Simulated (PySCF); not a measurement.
**Hs⁹³⁺: ionisation energy**

Hs⁹³⁺ [Ne] 3s2 3p3 (4S) → Hs⁹⁴⁺ [Ne] 3s2 3p2 (3P), as a difference of total energies. Calculation: PySCF 2.14, in an even-tempered Gaussian basis (16 s from 40 bohr⁻², ratio 2.5; 13 p from 52 bohr⁻², ratio 2.5; 4 d from 190 bohr⁻², ratio 2.7; 4 f from 290 bohr⁻², ratio 2.7); scalar relativity by spin-free X2C-1e. Correlated levels: outer shells: 1s2 frozen; virtual orbitals above 40 to 60 times the deepest correlated orbital energy dropped. The calculations carry no spin-orbit coupling.

| method | ionisation energy (eV) |
| --- | --- |
| UHF | 15521.1 |
| MP2 (outer shells) | 15522.2 |
| SCS-MP2 (outer shells) | 15521.9 |
| CCSD (outer shells) | 15522.2 |
| CCSD(T) (outer shells) | 15522.2 |

Spin-orbit coupling is strong in these open shells (close to jj coupling). The scalar numbers leave it out and a first-order estimate fails, so it can dominate the gap to the real levels.

The ground level that NIST lists for one species does not belong to the high-spin term computed here, so part of any gap is the choice of state.

Breit and QED terms and the two-electron picture change are absent.

For comparison: 14800 ± 400 eV (theoretical estimate listed by NIST; NIST Atomic Spectra Database, ionization energies).
